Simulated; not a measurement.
Reactions of `C[SiH2]BBr`.

Gas-phase electronic energies from the program, PBE0-D4/def2-TZVP geometries. CCSD(T)/CBS is the MP2 limit (def2-TZVPP, def2-QZVPP) plus CCSD(T) − MP2 in def2-TZVPP, frozen cores. This one scheme is used for every species. DFT in def2-TZVPP. B3LYP here is the variant with VWN-RPA as its local correlation; programs differ in this. For Br outer-core shells are correlated without core-valence functions, which leaves a few kJ/mol of doubt a bond. Scalar relativity is left out up to krypton. Each species was taken in one conformer, which may not be the lowest. Close contacts that the SMILES don't draw, and that count in the energies: Cl···Al 2.46 Å in `C[SiH2][AlH][CH2]Cl`.

```
                                                      reaction  MP2/CBS(def2) (eV)  B3LYP-D4 (eV)  HF/CBS(def2) (eV)  CCSD(T)/CBS(def2) (eV)
                      `C[SiH2]BBr` + HCl → `C[SiH2]Cl` + `BBr`               -1.30          -1.20              -1.44                   -1.20
                     `C[SiH2]BBr` + `PS` → `C[SiH2]SP` + `BBr`               -0.94          -0.81              -0.86                   -0.82
             `C[SiH2]BBr` + `OB(F)F` → `C[SiH2]BO` + `FB(F)Br`                0.25           0.19               0.30                    0.25
`C[SiH2]BBr` + `[AlH2][CH2]Cl` → `C[SiH2][AlH][CH2]Cl` + `BBr`               -0.38          -0.38              -0.28                   -0.39
                   `C[SiH2]BBr` + `OCO` → `C[SiH2]O` + `OCBBr`               -1.78          -1.63              -1.70                   -1.66
```

Largest T1 diagnostic: 0.013, for `C[SiH2]BO`.

Wall-clock times of runs on species here (2 to 13 atoms): PBE0-D4/def2-TZVPP single point (14 runs), 0.2 to 4.6 s each; PBE0-D4/def2-TZVP vibrational analysis (12 runs), 1.5 s to 3.6 min each. They ran on 2 to 4 threads of various AMD EPYC, Arm Neoverse and Intel Xeon processors (where recorded). Some hosts were shared, and the program was a development build.
